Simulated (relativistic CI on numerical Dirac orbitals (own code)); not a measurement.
# One change at a time: Og LXXII

Base calculation: Dirac-Coulomb-Breit CI, KLI orbitals optimised for each configuration, model QED, unscaled Slater integrals.

CI space (outside the closed core [Ar] 3d10): 4s2 4p6 4d10 4f, 4s2 4p6 4d9 4f2, 4s2 4p6 4d10 5s, 4s2 4p5 4d10 4f2, 4s2 4p6 4d10 5p, 4s2 4p6 4d9 4f 5s, 4s 4p6 4d10 4f2, 4s2 4p6 4d10 5d, 4s2 4p6 4d9 4f 5p, 4s2 4p6 4d10 5f, 4s2 4p6 4d10 5g, 4s2 4p5 4d10 4f 5s, 4s2 4p6 4d10 6s, 4s2 4p6 4d9 4f 5f, 4s2 4p6 4d10 6p, 4s2 4p6 4d10 6d, 4s2 4p6 4d10 6f, 4s 4p6 4d10 5s2, 4s2 4p5 4d10 4f 5d, 4s2 4p6 4d10 7s. Double excitations out of closed p, d and f shells are left out; levels of such configurations are missing from the list, as are those of other unlisted configurations, and high levels can miss mixing partners.

Variants: (1) valence Slater integrals scaled by 0.9; (2) Breit term removed. Shifts of the energy above 4s2 4p6 4d10 4f 2F°_5/2, in eV, for the lowest level and the first level of each name with at least 55 % of one term (blank where a level changes its place among those of its configuration and J or its character, or is not in the variant):

```json
{"Level": "4s2 4p6 4d10 4f 2F°_5/2", "Base": "0.000", "Δ(1)": "0.000", "Δ(2)": "0.000"}
{"Level": "4s2 4p6 4d10 4f 2F°_7/2", "Base": "61.734", "Δ(1)": "+0.001", "Δ(2)": "+1.659"}
{"Level": "4s2 4p6 4d9 4f2 4F_3/2", "Base": "415.757", "Δ(1)": "+2.184", "Δ(2)": "+1.559"}
{"Level": "4s2 4p6 4d9 4f2 4K_15/2", "Base": "478.264", "Δ(1)": "+1.614", "Δ(2)": "+4.768"}
{"Level": "4s2 4p6 4d9 4f2 2L_17/2", "Base": "486.818", "Δ(1)": "+0.720", "Δ(2)": "+5.639"}
{"Level": "4s2 4p6 4d9 4f2 2K_15/2", "Base": "503.395", "Δ(1)": "-0.778", "Δ(2)": "+4.931"}
{"Level": "4s2 4p6 4d9 4f2 2I_13/2", "Base": "505.647", "Δ(1)": "", "Δ(2)": ""}
{"Level": "4s2 4p6 4d9 4f2 4K_17/2", "Base": "539.404", "Δ(1)": "+1.446", "Δ(2)": "+6.657"}
{"Level": "4s2 4p6 4d9 4f2 2F_7/2", "Base": "543.858", "Δ(1)": "+1.211", "Δ(2)": "+5.138"}
{"Level": "4s2 4p6 4d9 4f2 4I_15/2", "Base": "550.148", "Δ(1)": "+0.363", "Δ(2)": "+6.126"}
```

At this charge energies of transitions that change n are usually good to better than 1 %, and those within a shell (Δn = 0) to a few per cent.

Ionisation energy from the two ground configurations alone: base 5137.28 eV; Breit term removed 5140.22 eV.

LS names give the leading component of a level, which can be under half, so a name can repeat, a term be missing and a line seem to break the LS rules.

Time and hardware: 3 timed runs behind this took 0.98 to 1.6 s of wall time each, on one thread of Arm Neoverse V2. The hosts were shared with other jobs, which can slow a run.
